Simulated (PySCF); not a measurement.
C6H14B, charge +1, singlet, at the geometry of the source list (a state made from the parent by changing its charge). Base run: B3LYP/STO-3G (PySCF).

The PySCF input:
```python
from pyscf import gto, scf, dft

mol = gto.Mole()
mol.atom = '''
    C    -1.156500    1.727400    0.338100
    C    -1.164100    1.343300   -0.968900
    B     0.077700    0.208200   -0.116500
    C    -0.430500   -1.165400    0.363400
    C    -1.909800   -1.551000    0.264100
    C     1.540000    0.641700   -0.360400
    C     2.630500   -0.280800    0.201000
    H    -0.561900    2.562100    0.681200
    H    -1.838100    1.303900    1.062400
    H    -0.625000    1.911000   -1.714300
    H    -1.906600    0.650700   -1.343400
    H     0.163000   -1.961400   -0.102500
    H    -0.132400   -1.244400    1.422400
    H    -2.210900   -1.649600   -0.776800
    H    -2.075000   -2.513600    0.741400
    H    -2.561200   -0.827900    0.748100
    H     1.707300    0.705700   -1.446100
    H     1.735000    1.664100   -0.019200
    H     3.613800    0.111400   -0.038700
    H     2.548800   -0.355900    1.279900
    H     2.555600   -1.279300   -0.215400
'''
mol.basis = 'sto-3g'
mol.charge = 1
mol.spin = 0
mol.verbose = 4
mol.build()

mf = dft.RKS(mol)
mf.xc = 'b3lyp'
mf.kernel()
```

The base run was repeated with changes; each row names its change, and settings that it needs were set with it.

```csv
change,ΔE vs base (µEh),SCF cycles,outcome
base,0.0,9,converged
level_shift = 0.5 (with mf.max_cycle = 100),0.0,22,converged
conv_tol_grad = 1e-3,0.0,9,converged
init_guess = 1e,0.0,21,converged
diis = off; damp = 0.3 (with mf.diis_start_cycle = 200; with mf.max_cycle = 150),0.0,32,converged
level_shift = 1.0 (with mf.max_cycle = 100),0.0,39,converged
DIIS = EDIIS,-,50,not converged
init_guess = sap,0.0,10,converged
solver = newton,0.0,-,converged
conv_tol = 1e-6,0.0,7,converged
init_guess = huckel,0.0,11,converged
conv_tol = 1e-7,0.0,8,converged
damp = 0.5; diis_start_cycle = 5,0.0,9,converged
```
